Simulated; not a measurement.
Rg I, configuration [Hg] 5f14 6p5 6d10 7s1 7p1 (a chosen configuration; the ground configuration is not known). Method: Dirac Kohn-Sham, XLYP, spin-unpolarised, spherical densities, point nucleus; open shells fill j = l - 1/2 first; computed with a radial shooting solver on a logarithmic mesh with Libxc functionals.

Radial electron density D(r) = 4 pi r^2 rho(r):

```
   r/bohr * D(r) (the largest magnitude, 225, reaches the edge; | marks zero)
 0.002419 |                                    *
 0.002862 |                                        *
 0.003386 |                                           *
 0.004005 |                                              *
 0.004738 |                                               *
 0.005604 |                                                *
  0.00663 |                                               *
 0.007842 |                                              *
 0.009277 |                                           *
  0.01097 |                                         *
  0.01298 |                                        *
  0.01536 |                                        *
  0.01817 |                                           *
  0.02149 |                                               *
  0.02542 |                                                   *
  0.03007 |                                                      *
  0.03557 |                                                     *
  0.04208 |                                                 *
  0.04978 |                                             *
  0.05888 |                                             *
  0.06965 |                                                 *
   0.0824 |                                                      *
  0.09669 |                                                      *
   0.1144 |                                                *
   0.1353 |                                        *
   0.1601 |                                     *
   0.1893 |                                         *
    0.224 |                                          *
   0.2649 |                                    *
   0.3134 |                         *
   0.3708 |                  *
   0.4386 |                 *
   0.5188 |                 *
   0.6137 |               *
    0.726 |           *
   0.8588 |       *
    1.016 |     *
    1.202 |   *
    1.422 |  *
    1.682 | *
    1.989 | *
    2.353 |*
    2.784 |*
    3.293 *
    3.895 *
    4.608 *
    5.451 *
    6.448 *
    7.628 *
    9.023 *
    10.67 *
```

D(r) has 5 maxima, at r = 0.00560, 0.0310, 0.0900, 0.213, 0.494 bohr, and minima at 0.0135, 0.0548, 0.156, 0.421 bohr, inside which lie 2.23, 10.55, 30.39, 63.58 electrons.

Run time: the calculation behind this took 0.28 s of wall time on one thread (processor not recorded).
